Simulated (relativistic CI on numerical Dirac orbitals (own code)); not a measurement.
Level scheme of Po LXXXIV

These numbers are calculated, not measured: Dirac equation for one electron, model QED (radiative potential, 1s self-energy scaled to tabulated hydrogen-like ionisation energies) (own radial code, finite nucleus).

Configurations in the expansion: 1s, 2s, 2p, 3s, 3p, 3d, 4s, 4p, 4d, 4f, 5s, 5p, 5d, 5f, 5g, 6s, 6p, 6d. Levels of other configurations are missing.

The lowest level is 1s 2S_1/2, with 100 % of that term; Hund's rules for 1s give 2S with J = 1/2, in agreement.

| No. | Configuration | Term | J | E (eV) | % | Landé g |
| --- | --- | --- | --- | --- | --- | --- |
| 1 | 1s | 2S | 1/2 | 0 | 100 | 1.723 |
| 2 | 2p | 2P° | 1/2 | 79432 | 100 | 0.594 |
| 3 | 2s | 2S | 1/2 | 79476 | 100 | 1.930 |
| 4 | 2p | 2P° | 3/2 | 82398 | 100 | 1.283 |
| 5 | 3p | 2P° | 1/2 | 95082 | 100 | 0.635 |
| 6 | 3s | 2S | 1/2 | 95095 | 100 | 1.971 |
| 7 | 3d | 2D | 3/2 | 95964 | 100 | 0.777 |
| 8 | 3p | 2P° | 3/2 | 95966 | 100 | 1.311 |
| 9 | 3d | 2D | 5/2 | 96202 | 100 | 1.179 |
| 10 | 4p | 2P° | 1/2 | 100429 | 100 | 0.649 |
| 11 | 4s | 2S | 1/2 | 100434 | 100 | 1.985 |
| 12 | 4d | 2D | 3/2 | 100797 | 100 | 0.787 |
| 13 | 4p | 2P° | 3/2 | 100798 | 100 | 1.321 |
| 14 | 4f | 2F° | 5/2 | 100898 | 100 | 0.845 |
| 15 | 4d | 2D | 5/2 | 100899 | 100 | 1.188 |
| 16 | 4f | 2F° | 7/2 | 100947 | 100 | 1.131 |
| 17 | 5p | 2P° | 1/2 | 102850 | 100 | 0.655 |
| 18 | 5s | 2S | 1/2 | 102852 | 100 | 1.991 |
| 19 | 5d | 2D | 3/2 | 103036 | 100 | 0.791 |
| 20 | 5p | 2P° | 3/2 | 103037 | 100 | 1.326 |
| 21 | 5f | 2F° | 5/2 | 103088 | 100 | 0.849 |
| 22 | 5d | 2D | 5/2 | 103088 | 100 | 1.193 |
| 23 | 5g | 2G | 7/2 | 103113 | 100 | 0.881 |
| 24 | 5f | 2F° | 7/2 | 103113 | 100 | 1.135 |
| 25 | 5g | 2G | 9/2 | 103128 | 100 | 1.104 |
| 26 | 6p | 2P° | 1/2 | 104143 | 100 | 0.658 |
| 27 | 6s | 2S | 1/2 | 104145 | 100 | 1.995 |
| 28 | 6d | 2D | 3/2 | 104250 | 100 | 0.794 |
| 29 | 6p | 2P° | 3/2 | 104250 | 100 | 1.328 |
| 30 | 6d | 2D | 5/2 | 104280 | 100 | 1.195 |

Energies count from the lowest computed level; ° marks odd parity.

A run of the calculation behind this took 1.2 s of wall time on one thread (processor not recorded).
